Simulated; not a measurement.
All-electron atom: Tc2.25+ in [Kr] 4d(up 3.75, down 1) (fractional occupations, a model configuration).

Method: scalar-relativistic Kohn-Sham, PBE, spin-polarised, spherical densities, point nucleus; computed with a radial shooting solver on a logarithmic mesh with Libxc functionals.

Energy parts (eV):
part                       energy
total                 -116589.332
kinetic                120389.776
electron-nucleus      -280189.595
Hartree                 46687.719
exchange-correlation    -3477.232

Orbitals (lengths in bohr, moments of r in powers of bohr; r(90%) holds 90 % of the orbital's charge):
| orbital | occ. | eigenvalue (eV) | r(90%) |
|---|---|---|---|
| 1s up | 1 | -20888.44 | 0.0614 |
| 1s down | 1 | -20888.45 | 0.0614 |
| 2s up | 1 | -2997.113 | 0.231 |
| 2s down | 1 | -2996.745 | 0.231 |
| 2p up | 3 | -2684.366 | 0.212 |
| 2p down | 3 | -2684.092 | 0.212 |
| 3s up | 1 | -538.2782 | 0.613 |
| 3s down | 1 | -538.0915 | 0.613 |
| 3p up | 3 | -435.6348 | 0.628 |
| 3p down | 3 | -435.4223 | 0.628 |
| 3d up | 5 | -269.5892 | 0.636 |
| 3d down | 5 | -269.2527 | 0.636 |
| 4s up | 1 | -93.7411 | 1.54 |
| 4s down | 1 | -91.8780 | 1.53 |
| 4p up | 3 | -65.7301 | 1.73 |
| 4p down | 3 | -63.7085 | 1.72 |
| 4d up | 3.75 | -26.4058 | 2.47 |
| 4d down | 1 | -24.3158 | 2.53 |

The highest occupied level is 4d down at -24.316 eV. The density falls to 0.001 e/bohr^3 at r = 3.46 bohr.

Cost: the run behind this needed 0.15 s on one thread (processor not recorded).
